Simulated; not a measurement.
Computed with an electronic-structure code on PBE0-D4/def2-TZVP structures; ΔE is electronic, products minus reactants. CBS: MP2 limit from def2 TZ/QZ plus the TZ coupled-cluster correction, frozen cores. Functionals use def2-TZVPP. Each species was taken in one conformer, which may not be the lowest.

Reaction (formal exchange of groups at the Si–C bond): `C#C[SiH2]CC` + `C=C=CN` → `C#C[SiH2]N` + `C=C=CCC`

`C#C[SiH2]CC`:

```xyz
13

C     0.659   -1.782    2.205
C    -0.071   -1.317    1.363
Si   -1.142   -0.596    0.067
C    -0.095    0.312   -1.191
C     0.731    1.447   -0.594
H     1.298   -2.195    2.951
H    -1.911   -1.698   -0.569
H    -2.094    0.335    0.729
H    -0.767    0.690   -1.970
H     0.555   -0.422   -1.679
H     0.093    2.203   -0.129
H     1.413    1.077    0.175
H     1.332    1.948   -1.357
```

`C=C=CN`:

Cartesian coordinates in Å:
```
C 1.161 -1.425 -0.391
C 0.263 -0.484 -0.334
C -0.672 0.427 -0.274
N -0.997 1.217 0.833
H 2.162 -1.239 -0.775
H 0.949 -2.439 -0.059
H -1.324 0.564 -1.134
H -1.259 2.160 0.586
H -0.285 1.219 1.548
```

`C#C[SiH2]N`:

```xyz
9

C    -2.068    0.078    1.257
C    -1.030   -0.201    0.707
Si    0.550   -0.604   -0.137
N     1.262    0.684   -1.014
H    -2.985    0.321    1.744
H     0.262   -1.705   -1.087
H     1.504   -1.030    0.914
H     1.672    1.457   -0.515
H     0.833    1.000   -1.869
```

`C=C=CCC`:

```xyz
13

C    -1.894    1.996    0.100
C    -1.189    0.966   -0.265
C    -0.483   -0.068   -0.620
C     0.258   -0.967    0.326
C     1.759   -0.968    0.065
H    -1.448    2.981    0.192
H    -2.953    1.905    0.321
H    -0.405   -0.297   -1.683
H     0.052   -0.657    1.353
H    -0.129   -1.987    0.220
H     1.981   -1.278   -0.959
H     2.179    0.030    0.208
H     2.273   -1.655    0.742
```

(1) Is it downhill or uphill in electronic energy at CCSD(T)/CBS, and by how much? (Best estimate.)

(2) What do these levels give: ωB97X-V, PBE, HF/def2-TZVPP, MP2/def2-TZVPP, HF/def2-QZVPP, CCSD/CBS(def2)? (An estimate is asked.)

Largest T1 diagnostic among the species: 0.012.

## Answers

(1) The calculation gave: Downhill: ΔE = -87.7 kJ/mol.

(2) The calculation gave: ωB97X-V -81.9, PBE -70.4, HF/def2-TZVPP -97.6, MP2/def2-TZVPP -90.2, HF/def2-QZVPP -98.2, CCSD/CBS(def2) -89.9 kJ/mol.

In def2-TZVPP, CCSD(T) changes the Hartree–Fock value by +11.1 kJ/mol (the triples alone add +2.2 kJ/mol) and MP2 changes it by +7.4 kJ/mol. From PBE to PBE0 (25 % exact exchange), in def2-TZVPP and without D4, ΔE moves by −6.1 kJ/mol.

Wall times of runs on species here (9 to 13 atoms): PBE0-D4/def2-TZVPP single point (4 runs), 2.5 to 3.7 s each; wB97X-V/def2-TZVPP single point (4 runs), 7 to 11 s each; MP2/def2-QZVPP single point (4 runs), 19 to 32 s each; PBE0-D4/def2-TZVP relaxation (4 runs), 23 to 34 s each; CCSD(T)/def2-TZVPP single point (4 runs), 61 s to 3.2 min each; PBE0-D4/def2-TZVP vibrational analysis (3 runs), 98 s to 2.8 min each. They ran on 2 to 4 threads of various Arm Neoverse and Intel Xeon processors. The hosts were shared, so the times are rough. The program was a development build.
